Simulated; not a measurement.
Isomers of C$_{9}$H$_{21}$GdO$_{6}$ (octet), relaxed with PBE-D4/def2-SVP; total energies from the program at ωB97M-V/def2-TZVP.

| isomer | description | energy (Eh) |
| --- | --- | --- |
| A | point group not assigned; 9 × C–O 1.38 to 1.45 Å; 6 × Gd–O 2.13 to 2.55 Å; 4 × C–Gd 3.13 to 3.22 Å; 3 × C–C 1.53 Å; 21 × C–H 1.11 to 1.13 Å | -1572.44888 |
| B | fac-Gd(moe)3 (C9H21GdO6) | -1572.44203 |

In the def2 sets Gd takes a core potential; there is no spin–orbit coupling. Single mean-field runs in def2-TZVP are fitted with def2-universal-jkfit.

Task: Work out the relative energies (1 Eh = 2625.5 kJ/mol) and the Boltzmann populations at 500 K from electronic energies alone (R = 8.314 J/mol/K).

Result: ΔE: A 0.0, B 18.0 kJ/mol. RT = 4.16 kJ/mol. Factors exp(−ΔE/RT): A 1, B 0.0132; sum 1.013. Populations: A 98.7 %, B 1.3 %. Zero-point energy, vibrational entropy and symmetry numbers are left out and can shift these; an error of 4 kJ/mol changes a ratio by a factor of 2.6. Over the other density-functional and correlated levels in def2 sets, the gap between A and B ranges from 15 to 21 kJ/mol.

Time and hardware: of two timed runs behind this (wB97M-V/def2-TZVP single point; inputs of 37 atoms), the shorter took 12 s of wall time and the longer 13 s, on one NVIDIA H100 GPU, with 4 threads of AMD EPYC 7R13. The hosts and some GPUs were shared, and the program was a development build.
